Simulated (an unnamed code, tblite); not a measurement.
Forces on ZrCp2(ox) (C₁₂H₁₀O₄Zr) at its PBE-D4/def2-SVP geometry. The state is a singlet with charge 0.

In the def2 sets Zr takes a core potential; there is no spin–orbit coupling. The xTB rows come from tblite. Single mean-field runs in def2-TZVP are fitted with def2-universal-jkfit.

GFN2-xTB (tblite), largest force 1.57 eV/Å:

```xyz
27
positions Å, forces eV/Å
Zr    0.027    0.038    0.019    0.804    1.146    0.700
C    -2.244   -1.099    0.026    0.501    0.233    0.068
C    -2.489    0.304    0.084    0.549   -0.022    0.033
C    -2.010    0.783    1.344    0.300   -0.141   -0.384
C    -1.458   -0.316    2.053    0.330   -0.075   -0.433
C    -1.586   -1.481    1.234    0.294    0.370   -0.249
H    -2.510   -1.767   -0.802   -0.136    0.206    0.427
H    -2.970    0.911   -0.694   -0.033   -0.248    0.370
H    -2.034    1.826    1.683   -0.193   -0.411   -0.025
H    -0.977   -0.271    3.037   -0.374   -0.060   -0.239
H    -1.261   -2.496    1.502   -0.317    0.322    0.012
C     0.539   -1.952   -1.462   -0.142    0.500    0.211
C     1.790   -1.511   -0.941   -0.378    0.346    0.238
C     2.060   -0.216   -1.475   -0.369   -0.026    0.256
C     0.980    0.143   -2.331   -0.266   -0.012    0.501
C     0.033   -0.924   -2.320    0.073    0.113    0.529
H     0.054   -2.913   -1.250    0.304    0.247   -0.269
H     2.426   -2.057   -0.232   -0.107    0.089   -0.424
H     2.932    0.408   -1.241   -0.214   -0.322   -0.259
H     0.879    1.092   -2.872    0.144   -0.421   -0.002
H    -0.906   -0.958   -2.887    0.462   -0.077    0.009
O     0.314    2.062   -0.050    0.547   -0.161    0.636
C     1.166    2.663    0.800   -0.664   -0.530   -0.669
O     1.421    3.841    0.840   -0.227   -0.613   -0.120
C     1.824    1.608    1.780   -0.379   -0.977   -0.250
O     2.602    1.919    2.648   -0.409   -0.297   -0.433
O     1.395    0.364    1.505   -0.099    0.819   -0.233
```

PBE-D4/def2-TZVP (unnamed code), largest force 0.35 eV/Å:

```
Zr 0.059 0.091 0.065
C -0.061 -0.045 -0.032
C -0.064 0.025 -0.025
C -0.024 0.045 0.057
C -0.011 0.023 0.064
C -0.018 -0.071 0.029
H 0.095 0.214 0.258
H 0.164 -0.194 0.239
H 0.016 -0.332 -0.118
H -0.141 -0.016 -0.323
H -0.094 0.322 -0.094
C -0.005 -0.079 -0.017
C 0.056 -0.031 0.009
C 0.070 0.024 -0.023
C 0.030 0.037 -0.041
C -0.041 -0.015 -0.068
H 0.147 0.310 -0.060
H -0.212 0.178 -0.214
H -0.284 -0.197 -0.067
H 0.023 -0.297 0.184
H 0.292 0.012 0.191
O 0.061 0.150 0.038
C -0.030 0.036 -0.065
O -0.054 -0.146 -0.022
C 0.013 -0.062 0.050
O -0.094 -0.066 -0.109
O 0.107 0.086 0.096
```

r2SCAN-D4/def2-TZVP (unnamed code), largest force 0.95 eV/Å:

```
Zr 0.160 0.232 0.150
C -0.050 0.010 0.038
C -0.013 -0.030 0.014
C 0.005 -0.044 0.056
C -0.049 0.052 -0.015
C -0.032 0.000 -0.005
H 0.161 0.358 0.433
H 0.268 -0.322 0.403
H 0.030 -0.556 -0.196
H -0.237 -0.024 -0.542
H -0.161 0.538 -0.152
C 0.038 -0.009 -0.030
C -0.004 0.015 -0.034
C -0.013 -0.010 -0.031
C 0.040 -0.030 0.014
C 0.028 -0.005 -0.028
H 0.246 0.518 -0.101
H -0.351 0.299 -0.361
H -0.474 -0.326 -0.109
H 0.041 -0.499 0.307
H 0.491 0.021 0.315
O 0.306 0.229 0.292
C -0.028 0.426 -0.146
O -0.231 -0.922 -0.057
C 0.267 -0.082 0.356
O -0.607 -0.283 -0.678
O 0.170 0.443 0.104
```

Wall-clock times with 27 atoms in the input: PBE-D4/def2-TZVP single point in the unnamed code, 3.4 s on one NVIDIA H100 GPU, with 2 threads; r2SCAN-D4/def2-TZVP single point in the unnamed code, 4.5 s on one NVIDIA H100 GPU, with 2 threads. They ran on 2 threads of AMD EPYC 7R13, plus one NVIDIA H100 GPU. Each time covers all that its run computed. The hosts and some GPUs were shared with other jobs. The unnamed code was a development build.
